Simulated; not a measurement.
Geometry (Å), basis def2-TZVP:
```xyz
2

Rb    -0.61746    -0.51090    -0.80387
F      0.59385     0.50718     0.81058
```

Output of a run of the program:

```
WARN dft: RAYON_NUM_THREADS=1 ignored (pool sized by the plan → 1); use --threads N
Functional definition: B3LYP
integrals: 0.01 GiB planned
480 factors; their error is unknown
mean field: 0.18 GiB planned
mean field evaluation 1: about -3369.8039 eV, gradient 8.1e0 eV
mean field evaluation 2: about -3369.8937 eV, gradient 6.2e0 eV
mean field evaluation 4: about -3369.9981 eV, gradient 1.6e-1 eV
mean field evaluation 8: about -3370.0096 eV, gradient 3.5e-3 eV
mean field evaluation 16: about -3370.0096 eV, gradient 1.8e-5 eV
mean field -3370.00959986 eV, -123.8455685202 hartree, gradient 9.1e-6 eV, S^2 2.001856; 1 other end points of the search recorded, 0 dependent functions left out
the calculation of the forces begins
reference -3370.00978582 eV, -123.8455753540 hartree; 10, 8 occupied and 54, 56 virtual orbitals, 480 factors
relax step   1: F+E_penalty+E_count = -3370.02898678 eV  Δ(F+E_penalty+E_count) = +0.000e0 eV  max|allowed force component| = 1.283e0 eV/Å  Δτ_max = 0.0000 Å  (59 SCF iters, accepted)
these checks for a lower state are left out or cut short: starts, cluster_reference, orbital_swaps, neighbouring_geometries, increment
integrals: 0.01 GiB planned
480 factors; their error is unknown
mean field: 0.18 GiB planned
mean field evaluation 32: about -3370.3158 eV, gradient 5.1e-5 eV
mean field evaluation 64: about -3370.3161 eV, gradient 7.5e-5 eV
mean field -3370.31606477 eV, -123.8568308979 hartree, gradient 2.0e-6 eV, S^2 2.001675; 1 other end points of the search recorded, 0 dependent functions left out
the calculation of the forces begins
reference -3370.31625523 eV, -123.8568378972 hartree; 10, 8 occupied and 54, 56 virtual orbitals, 480 factors
relax step   2: F+E_penalty+E_count = -3370.33514846 eV  Δ(F+E_penalty+E_count) = -3.062e-1 eV  max|allowed force component| = 5.856e-1 eV/Å  Δτ_max = 0.1329 Å  (198 SCF iters, accepted)
these checks for a lower state are left out or cut short: starts, cluster_reference, orbital_swaps, neighbouring_geometries, increment
integrals: 0.01 GiB planned
480 factors; their error is unknown
mean field: 0.18 GiB planned
mean field evaluation 96: about -3370.4846 eV, gradient 1.5e-7 eV
mean field -3370.48461400 eV, -123.8630249681 hartree, gradient 3.9e-8 eV, S^2 2.001623; 0 other end points of the search recorded, 0 dependent functions left out
the calculation of the forces begins
reference -3370.48480674 eV, -123.8630320510 hartree; 10, 8 occupied and 54, 56 virtual orbitals, 480 factors
relax step   3: F+E_penalty+E_count = -3370.50337113 eV  Δ(F+E_penalty+E_count) = -1.682e-1 eV  max|allowed force component| = 4.177e-1 eV/Å  Δτ_max = 0.0975 Å  (112 SCF iters, accepted)
these checks for a lower state are left out or cut short: starts, cluster_reference, orbital_swaps, neighbouring_geometries, increment
integrals: 0.01 GiB planned
480 factors; their error is unknown
mean field: 0.18 GiB planned
mean field -3370.58722754 eV, -123.8667959459 hartree, gradient 7.2e-6 eV, S^2 2.001645; 0 other end points of the search recorded, 0 dependent functions left out
the calculation of the forces begins
reference -3370.58742844 eV, -123.8668033288 hartree; 10, 8 occupied and 54, 56 virtual orbitals, 480 factors
relax step   4: F+E_penalty+E_count = -3370.60568054 eV  Δ(F+E_penalty+E_count) = -1.023e-1 eV  max|allowed force component| = 1.376e-1 eV/Å  Δτ_max = 0.1463 Å  (40 SCF iters, accepted)
these checks for a lower state are left out or cut short: starts, cluster_reference, orbital_swaps, neighbouring_geometries, increment
integrals: 0.01 GiB planned
480 factors; their error is unknown
mean field: 0.18 GiB planned
mean field -3370.60860136 eV, -123.8675814193 hartree, gradient 7.8e-6 eV, S^2 2.001650; 0 other end points of the search recorded, 0 dependent functions left out
the calculation of the forces begins
reference -3370.60880678 eV, -123.8675889686 hartree; 10, 8 occupied and 54, 56 virtual orbitals, 480 factors
relax step   5: F+E_penalty+E_count = -3370.62797652 eV  Δ(F+E_penalty+E_count) = -2.230e-2 eV  max|allowed force component| = 9.131e-2 eV/Å  Δτ_max = 0.0718 Å  (40 SCF iters, accepted)
these checks for a lower state are left out or cut short: starts, cluster_reference, orbital_swaps, neighbouring_geometries, increment
integrals: 0.01 GiB planned
480 factors; their error is unknown
mean field: 0.18 GiB planned
mean field -3370.63414504 eV, -123.8685201322 hartree, gradient 9.1e-6 eV, S^2 2.001652; 0 other end points of the search recorded, 0 dependent functions left out
the calculation of the forces begins
reference -3370.63436409 eV, -123.8685281823 hartree; 10, 8 occupied and 54, 56 virtual orbitals, 480 factors
relax step   6: F+E_penalty+E_count = -3370.66744868 eV  Δ(F+E_penalty+E_count) = -3.947e-2 eV  max|allowed force component| = 3.246e-2 eV/Å  Δτ_max = 0.2000 Å  (45 SCF iters, accepted)
these checks for a lower state are left out or cut short: starts, cluster_reference, orbital_swaps, neighbouring_geometries, increment
integrals: 0.01 GiB planned
480 factors; their error is unknown
mean field: 0.17 GiB planned
mean field evaluation 128: about -3370.6279 eV, gradient 6.2e-1 eV
mean field -3370.64174809 eV, -123.8687995393 hartree, gradient 6.7e-6 eV, S^2 2.001645; 0 other end points of the search recorded, 0 dependent functions left out
the calculation of the forces begins
reference -3370.64197692 eV, -123.8688079487 hartree; 10, 8 occupied and 54, 56 virtual orbitals, 480 factors
relax step   7: F+E_penalty+E_count = -3370.67139956 eV  Δ(F+E_penalty+E_count) = -3.951e-3 eV  max|allowed force component| = 5.165e-3 eV/Å  Δτ_max = 0.1739 Å  (43 SCF iters, accepted)
these checks for a lower state are left out or cut short: starts, cluster_reference, orbital_swaps, neighbouring_geometries, increment
integrals: 0.01 GiB planned
480 factors; their error is unknown
mean field: 0.17 GiB planned
mean field -3370.64040121 eV, -123.8687500422 hartree, gradient 6.8e-6 eV, S^2 2.001647; 0 other end points of the search recorded, 0 dependent functions left out
the calculation of the forces begins
reference -3370.64062786 eV, -123.8687583717 hartree; 10, 8 occupied and 54, 56 virtual orbitals, 480 factors
relax step   8: F+E_penalty+E_count = -3370.67179020 eV  Δ(F+E_penalty+E_count) = -3.906e-4 eV  max|allowed force component| = 8.955e-4 eV/Å  Δτ_max = 0.0439 Å  (44 SCF iters, accepted)
these checks for a lower state are left out or cut short: starts, cluster_reference, orbital_swaps, neighbouring_geometries, increment
integrals: 0.01 GiB planned
480 factors; their error is unknown
mean field: 0.17 GiB planned
mean field -3370.64007899 eV, -123.8687382009 hartree, gradient 4.2e-6 eV, S^2 2.001648; 0 other end points of the search recorded, 0 dependent functions left out
the calculation of the forces begins
reference -3370.64030516 eV, -123.8687465126 hartree; 10, 8 occupied and 54, 56 virtual orbitals, 480 factors
relax step   9: F+E_penalty+E_count = -3370.67179889 eV  Δ(F+E_penalty+E_count) = -8.690e-6 eV  max|allowed force component| = 2.390e-4 eV/Å  Δτ_max = 0.0092 Å  (39 SCF iters, accepted)
integrals: 0.01 GiB planned
480 factors; their error is unknown
mean field: 0.17 GiB planned
mean field evaluation 160: about -3370.6401 eV, gradient 4.2e-6 eV
mean field evaluation 192: about -3370.6374 eV, gradient 5.6e-2 eV
mean field -3370.64007899 eV, -123.8687382009 hartree, gradient 4.2e-6 eV, S^2 2.001648; 3 other end points of the search recorded, 0 dependent functions left out
the calculation of the forces begins
reference -3370.64030516 eV, -123.8687465126 hartree; 10, 8 occupied and 54, 56 virtual orbitals, 480 factors
Total energy: -3370.67202506 eV, -123.8699121974 hartree
Atom 0 at    -1.029644    -0.857328    -1.353242 Å, force    -0.000179    -0.000151    -0.000239 eV/Å
Atom 1 at     1.006038     0.853610     1.359946 Å, force     0.000179     0.000151     0.000239 eV/Å
Dipole moment:     0.060159     0.050562     0.080180 e Å
```

Problem. Write an input that produces this run.

Solution. The 10 and 8 occupied orbitals and S^2 near 2 mark triplet RbF, an excited state of two nearly neutral, barely bound atoms. The long final distance and small dipole belong to this state, not to the ground state, which is the ionic closed-shell singlet. One answer among several that fit: 
Input:
```yaml
crystal:
  periodic: [false, false, false]
  atoms:
    - {symbol: Rb, position_ang: [-0.61745750, -0.51089585, -0.80387328]}
    - {symbol: F, position_ang: [0.59385094, 0.50717782, 0.81057741]}
basis:
  gaussian:
    orbitals: def2-TZVP
hamiltonian:
  xc: b3lyp
  dispersion: d3bj
magnetization: {spin_polarized: true, initial_magnetization: 2}
relax: {f_tol: 0.002, max_steps: 150}
```
